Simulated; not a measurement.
Input (RI-MP2/def2-TZVPPD) for the cadmium atom in its excited 5s¹5p¹ triplet state (the ground state is the closed-shell 5s² singlet): A basis named .json is the Basis Set Exchange file of that set.

Input:
```yaml
crystal:
  periodic: [false, false, false]
  atoms:
    - {symbol: Cd, position_ang: [0.00000000, 0.00000000, 0.00000000]}
basis:
  gaussian:
    orbitals: def2-TZVPPD.json
    fitting: {mean_field: def2-universal-jkfit, correlation: def2-TZVPPD-RIFIT.json}
magnetization: {spin_polarized: true, initial_magnetization: 2}
correlation: {method: mp2, electrons: outside_noble_gas}
scf: {lower_state_search: full}
```

Output:

```
Functional definition: HF
integrals: 0.01 GiB planned
255 factors; integrals over basis functions are off by at most 5.2e-1 eV
176 factors; integrals over basis functions are off by at most 8.9e-1 eV
mean field: 0.08 GiB planned
mean field evaluation 1: about -4538.4064 eV, gradient 3.6e0 eV
mean field evaluation 2: about -4538.5383 eV, gradient 2.1e0 eV
mean field evaluation 4: about -4538.5724 eV, gradient 2.0e-1 eV
mean field evaluation 8: about -4538.5724 eV, gradient 2.4e-1 eV
mean field evaluation 16: about -4538.5732 eV, gradient 6.7e-4 eV
mean field evaluation 32: about -4530.1424 eV, gradient 7.1e-2 eV
mean field -4538.57316747 eV, -166.7894875490 hartree, gradient 1.9e-6 eV, S^2 2.002883; 7 other end points of the search recorded, 0 dependent functions left out
4 core orbitals not correlated
reference -4538.57316747 eV, -166.7894875490 hartree; 7, 5 occupied and 45, 47 virtual orbitals, 176 factors
second order -10.80888528 eV of doubles, -0.00000000 eV of singles
Total energy: -4549.38205275 eV, -167.1867067567 hartree
```
